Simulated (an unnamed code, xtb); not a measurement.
## C2H7NZn: which of two structures lies lower

Structure X is a singlet given by its coordinates and structure Y is `C[CH2][Zn][NH2]`, a singlet. Both are isolated molecules in the gas phase, relaxed with PBE0-D4/def2-SVP.

X (Å):

```xyz
11

C     1.1969   -0.9824   -1.9707
C    -0.4196    0.2161    1.3864
N    -1.1573    1.4630    1.1973
Zn    0.3817   -0.4007   -0.3000
H     1.3666   -0.1311   -2.6503
H    -1.9844    1.3077    0.6251
H    -1.5087    1.8172    2.0874
H    -0.9867   -0.5932    1.8983
H     0.4450    0.4197    2.0462
H     2.1726   -1.4653   -1.7968
H     0.5594   -1.7080   -2.5021
```

Close contacts (Å): C1–Zn4 1.95, C2–N3 1.46, C2–Zn4 1.97, C1–H5 1.10, C1–H10 1.10, C1–H11 1.10, C2–H8 1.11, C2–H9 1.11, N3–H6 1.02, N3–H7 1.02.

Y (Å):

```xyz
11

C    -1.1639    1.2866    0.5455
C    -0.3949    0.0475    0.9992
N     1.8165   -1.6741   -1.5160
Zn    0.7275   -0.7935   -0.3487
H    -1.8483    1.0679   -0.2903
H    -1.7801    1.7142    1.3559
H    -0.4919    2.0900    0.2019
H    -1.0967   -0.7187    1.3749
H     0.2484    0.2947    1.8629
H     2.6487   -1.2043   -1.8631
H     1.4001   -2.1676   -2.3014
```

Question: Estimate which is lower in electronic energy at CCSD(T)/def2-SVP + ΔMP2/def2-TZVPP, and by roughly how much.

Answer: The CCSD(T)/def2-SVP + ΔMP2/def2-TZVPP calculation puts structure Y lower, by 18.7 kcal/mol.

Level by level:

```
                             level          geometry  E(Y) − E(X) (kcal/mol)  departure from the last row (kcal/mol)  job, with rough time for the two
                  PBE0-D4/def2-SVP  PBE0-D4/def2-SVP                     −14.7                                    +4.0                optimisation, 44 s
                       HF/def2-SVP  PBE0-D4/def2-SVP                     −15.7                                    +3.0           part of the CCSD(T) run
                      MP2/def2-SVP  PBE0-D4/def2-SVP                     −15.9                                    +2.8           part of the CCSD(T) run
                  CCSD(T)/def2-SVP  PBE0-D4/def2-SVP                     −15.1                                    +3.6                      single point
CCSD(T)/def2-SVP + ΔMP2/def2-TZVPP  PBE0-D4/def2-SVP                     −18.7                                                        single point, 62 s
```

None of the levels shown reverses the order. The largest departure from CCSD(T)/def2-SVP + ΔMP2/def2-TZVPP is that of PBE0-D4/def2-SVP, 4.0 kcal/mol. A small imaginary or near-zero mode remains, so no thermal terms are given. Levels run at GFN2-xTB geometries aren't shown. The last row adds to CCSD(T) the change of the MP2 difference between the two basis sets, here −3.6 kcal/mol, a large step that makes the value less sure.

The correlated steps freeze 8 core orbitals; the last core shell of Zn is correlated, in a basis made for valence electrons. Run with the unnamed code; the last row on 2 threads of Arm Neoverse V1 on a shared host.

Timing: 12 timed runs behind this (inputs of 11 atoms), on 2 threads of Arm Neoverse V1. The machines were shared, so the times are rough. The unnamed code was a development build.
